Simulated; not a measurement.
Coulomb parameter of the 5f shell of the berkelium ion Bk3+ in the model configuration [Rn] 5f6.5 7s1.5, as a second difference U = [E(n + 0.5) + E(n - 0.5) - 2 E(n)] / (0.5)^2 with all orbitals relaxed. "Bare": the charge of the atom changes with n. "Screened": the 7s shell takes up the change at fixed total charge, which measures U(5f,5f) + U(7s,7s) - 2 U(5f,7s). Method: scalar-relativistic Kohn-Sham, r2SCAN, spin-unpolarised, spherical densities, finite nucleus; meta-GGA in the generalised Kohn-Sham scheme; Fermi nuclear charge, rms radius 5.82 fm (estimated from 0.836 A^(1/3) + 0.57 fm); computed with a radial shooting solver on a logarithmic mesh with Libxc functionals.

case              configuration  E - E(n) (eV)
start          [Rn] 5f6.5 7s1.5          0.000
bare +0.5        [Rn] 5f7 7s1.5        -18.840
bare -0.5        [Rn] 5f6 7s1.5         22.820
screened +0.5      [Rn] 5f7 7s1         -7.085
screened -0.5      [Rn] 5f6 7s2          8.225

U(bare) = 15.923 eV, U(screened by 7s) = 4.560 eV, against the Slater integral F0(5f,5f) = 22.465 eV with frozen orbitals.

Time and hardware: 5 timed runs behind this needed 0.17 s of wall time each, on one thread (processor not recorded).
